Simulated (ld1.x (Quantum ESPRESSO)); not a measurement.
## Transferability test, TM potential for Fr (Z = 87)

Fr, norm-conserving Troullier–Martins (Kleinman–Bylander form), made with ld1.x (Quantum ESPRESSO) 7.5 (LDA (PZ), fully relativistic). Core [Xe] 4f14 5d10, reference 6s2 6p6 6d0 7s0 7p0 (charge +1). Waves: 6s (bound): rc 3.05 bohr; 6d (bound, empty): rc 1.20 bohr; 6p (bound): rc 2.90 bohr. Local part: the p channel. Core correction: a·sin(br)/r model core, default radius (core density twice the valence density).

Open shells are filled in proportion to 2j + 1 (rel_dist='average').

Energies are relative to the spin-unpolarised reference configuration 6s2 6p6 6d0 7s0 7p0; without spin polarisation the order of configurations can differ from experiment. Not all tests gave a result: 3 of 7 tests not solved or not reliable. Left out of the table: 6s2 6p6 6d0 7s0 7p1 (solver errors, printed error -1.2 eV); 6s2 6p6 6d1 7s0 7p0 (solver errors, printed error -1.5 eV); 6s2 6p6 6d0.5 7s0.5 7p0 (solver errors, printed error -52 meV). The p channel is local and has no spin–orbit splitting in the pseudo-atom.

```
valence configuration  charge  ΔE all-electron (eV)  error AE − PS (meV)
  6s2 6p6 6d0 7s1 7p0       0                -4.193                 +493
6s2 6p6 6d0 7s0.5 7p0    +0.5                -2.566                 +319
  6s1 6p6 6d0 7s1 7p0      +1                29.189                +1160
```

What are ΔE and the potential's error for 6s2 6p5 6d0 7s1 7p0?

ΔE = 12.595 eV all-electron; the error (AE − PS) is +1296 meV.

Levels in the configuration 6s2 6p5 6d0 7s1 7p0:

```json
{"level": "6s j=1/2", "all-electron (eV)": "-37.565", "pseudo (eV)": "-36.691"}
{"level": "6p j=1/2", "all-electron (eV)": "-24.452", "pseudo (eV)": "-20.217"}
{"level": "6p j=3/2", "all-electron (eV)": "-19.433", "pseudo (eV)": "-20.217"}
{"level": "7s j=1/2", "all-electron (eV)": "-7.685", "pseudo (eV)": "-8.383"}
```

These tests converged, but a pseudo level misses the all-electron one widely, so the file describes the atom poorly there or has found another state: 6s2 6p6 6d0 7s1 7p0: 6p by 3.8 eV (a node warning on the way); 6s2 6p6 6d0 7s0.5 7p0: 6p by 3.6 eV; 6s2 6p5 6d0 7s1 7p0: 6p by 4.2 eV; 6s1 6p6 6d0 7s1 7p0: 6p by 4.4 eV.

A Bessel basis up to 400 Ry misses an occupied level by 0.48 Ry, so cutoffs and ghosts were not judged. The potential misses its own reference levels by up to 3.3 eV, so it is not fit for use. The 6d radius (1.20 bohr) lies inside the outermost node of the all-electron wave (1.28 bohr), which a nodeless pseudo-wave cannot match soundly.

Cost: the calculation behind this needed 3.1 s of wall time on one thread (processor not recorded).
